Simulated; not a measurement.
A set of 12 reactions (substitution), with CCSD(T)/CBS values in kJ/mol:

```
                                                                               reaction     ΔE
                                                  `C=C(O)NC` + H₂S → `C=C(O)S` + CH₃NH₂   28.6
                                                  `N=CC=S` + `O=CO` → `O=COC=S` + `C=N`   46.7
                                          `C=COC=O` + `CC(=O)O` → `C=COC(C)=O` + `O=CO`  -11.7
                                                 `CC(=N)O` + H₂Se → `CC(=N)[SeH]` + H₂O   14.2
                            `C[SiH](N)[CH2][AlH2]` + HCl → `[AlH2][CH2]Cl` + `C[SiH2]N`   94.4
                         `[CH3][SbH][CH3]` + `C[SiH2]SS` → `C[SiH2]SSC` + `[CH3][SbH2]`   19.1
                                    `CC(F)C=[Se]` + `C=C(N)I` → `C=C(I)NC` + `FCC=[Se]`   40.1
             `CNCF` + `[CH3][Ge]([NH2])([OH])[F]` → `C[O][Ge]([CH3])([NH2])[F]` + `NCF`   25.9
                                               `SC[SiH2]S` + CH₃SH → `CSCS` + `[SiH3]S`   41.6
                                                    `CCCCCl` + `OCF` → `FCOCCCl` + `CC`   39.7
`[CH3][SnH]([CH3])[AlH2]` + `[NH2][SnH2][OH]` → `C[O][SnH2][NH2]` + `[CH3][SnH2][AlH2]`   80.6
    `C[SiH](Cl)[GeH3]` + `[OH][Ga]([SH])[Br]` → `C[O][Ga]([SH])[Br]` + `Cl[SiH2][GeH3]`  103.2
```

Calculated with an electronic-structure code (gas phase, PBE0-D4/def2-TZVP geometries, no zero-point term in ΔE). CCSD(T)/CBS adds triple-zeta CCSD(T) − MP2 to the extrapolated MP2 energy (def2 sets, frozen cores). This one scheme is used for every species. Functionals use def2-TZVPP. Elements past krypton have def2 core potentials. For Br, Ga, Ge, I, Sb, Se, Sn outer-core shells are correlated without core-valence functions, which leaves a few kJ/mol of doubt a bond. Scalar relativity is left out up to krypton. Each species was taken in one conformer, which may not be the lowest.

(1) Give the mean, mean absolute and largest difference (level minus CCSD(T)/CBS, kJ/mol) for: PBE-D4, r2SCAN-D4, PBE0-D4, ωB97M-V, B2PLYP, PBE, r2SCAN, HF/def2-TZVPP, MP2/def2-TZVPP, CCSD(T)/def2-TZVPP, MP2/def2-QZVPP, SCS-MP2/def2-QZVPP, MP2/CBS(def2), CCSD/CBS(def2). (Estimate.)

The largest T1 diagnostic in the set is 0.018, for `O=COC=S` (customary mark 0.02).

CCSD(T)/CBS is a level of theory with its own doubt, and the functionals carry their triple-zeta basis error, so these figures describe this set and don't rank the functionals.

Results:

(1) The program gave:
```tsv
level	mean	mean absolute	largest
PBE-D4	-3.4	4.2	-9.1
r2SCAN-D4	-1.3	4.5	10.7
PBE0-D4	-1.1	3.9	10.8
ωB97M-V	-0.4	4.2	15.5
B2PLYP	-2.9	4.9	9.6
PBE	-4.0	5.6	-10.4
r2SCAN	-1.5	4.4	11.6
HF/def2-TZVPP	-4.3	12.0	33.0
MP2/def2-TZVPP	1.5	2.4	5.9
CCSD(T)/def2-TZVPP	-0.8	2.4	-5.3
MP2/def2-QZVPP	1.8	3.1	7.4
SCS-MP2/def2-QZVPP	-1.1	1.2	-4.1
MP2/CBS(def2)	2.2	3.8	9.6
CCSD/CBS(def2)	0.2	1.2	4.4
```

Wall-clock times of runs on species here (2 to 15 atoms): PBE-D4/def2-TZVPP single point (47 runs), 0.2 to 6 s each on 2 to 4 threads, plus one NVIDIA H100 GPU for 2 of the runs; r2SCAN-D4/def2-TZVPP single point (47 runs), 0.45 to 9.5 s each on 2 to 4 threads, plus one NVIDIA H100 GPU for 2 of the runs; wB97M-V/def2-TZVPP single point (47 runs), 0.55 to 23 s each on 2 to 4 threads, plus one NVIDIA H100 GPU for 2 of the runs; CCSD(T)/def2-QZVPP single point (8 runs), 0.95 s to 8 min each on 2 to 4 threads; PBE0-D4/def2-TZVP relaxation (47 runs), 0.6 s to 2.5 min each on 2 to 4 threads, plus one NVIDIA H100 GPU for 3 of the runs; PBE0-D4/def2-TZVP vibrational analysis (42 runs), 0.8 s to 5 min each on 2 to 4 threads, plus one NVIDIA H100 GPU for 2 of the runs. They ran on various AMD EPYC, Arm Neoverse and Intel Xeon processors (where recorded). Some hosts and some GPUs were shared, so the times are rough. The program was a development build.
